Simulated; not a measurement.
`[F][AlH][PH2]` + `SC=[Se]` → `PSC=[Se]` + `[F][AlH2]`  (cleavage of the P–Al bond)

Calculated with an electronic-structure code (gas phase, PBE0-D4/def2-TZVP geometries, no zero-point term in ΔE). CBS: MP2 limit from def2 TZ/QZ plus the TZ coupled-cluster correction, frozen cores. This one scheme is used for every species. DFT in def2-TZVPP. For Se outer-core shells are correlated without core-valence functions, which leaves a few kJ/mol of doubt a bond. Scalar relativity is left out up to krypton. One conformer a species, not always the lowest.

```json
{"species": "`[F][AlH][PH2]`", "ωB97M-V energy (Eh)": "-685.50037"}
{"species": "`SC=[Se]`", "ωB97M-V energy (Eh)": "-2838.87940"}
{"species": "`PSC=[Se]`", "ωB97M-V energy (Eh)": "-3180.82712"}
{"species": "`[F][AlH2]`", "ωB97M-V energy (Eh)": "-343.53594"}
```

Question: Work out ΔE.

Answer: ΔE = (-3180.82712) + (-343.53594) − (-685.50037) − (-2838.87940) = 0.01671 Eh = +10.5 kcal/mol. CCSD(T)/CBS gives +10.6 kcal/mol.

Question: What do rigid-rotor, harmonic-oscillator terms from PBE0-D4/def2-TZVP frequencies (298.15 K, 1 bar) make of the CCSD(T)/CBS value? (Best estimate.)

Answer: the program gave: ΔZPE = -0.8 kcal/mol, ΔH = +9.8 kcal/mol, ΔS = -11 J/(mol·K), ΔG = +10.7 kcal/mol.

Largest T1 diagnostic among the species: 0.017.

At CCSD(T), def2-SVP lies +3.0 kcal/mol from the extrapolated value and def2-TZVPP +0.9 kcal/mol. The D4 term adds −1.2 kcal/mol with B3LYP and −0.6 kcal/mol with PBE0; it sums over pairs of atoms, weighted by their polarisabilities, and B3LYP, whose exchange is more repulsive, gets the larger term. Leaving LDA and LC-ωPBE aside and taking each functional with its dispersion term where it has one, the values, not all of them listed here, spread over 2.9 kcal/mol, from BLYP-D4 to r2SCAN0-D4.

B3LYP here is the variant with VWN-RPA as its local correlation; programs differ in this.

Wall-clock times of runs on species here (4 to 7 atoms): CCSD(T)/def2-SVP single point (4 runs), 0.15 to 7 s each; LC-wPBE/def2-TZVPP single point (4 runs), 0.4 to 4.5 s each; r2SCAN0-D4/def2-TZVPP single point (4 runs), 0.7 to 10 s each; B97M-V/def2-TZVPP single point (4 runs), 0.9 to 17 s each; PBE0-D4/def2-TZVP relaxation (4 runs), 1.4 to 50 s each; PBE0-D4/def2-TZVP vibrational analysis (4 runs), 3 s to 3.2 min each. They ran on 2 to 4 threads of various Arm Neoverse and Intel Xeon processors. The hosts were shared, and the program was a development build.
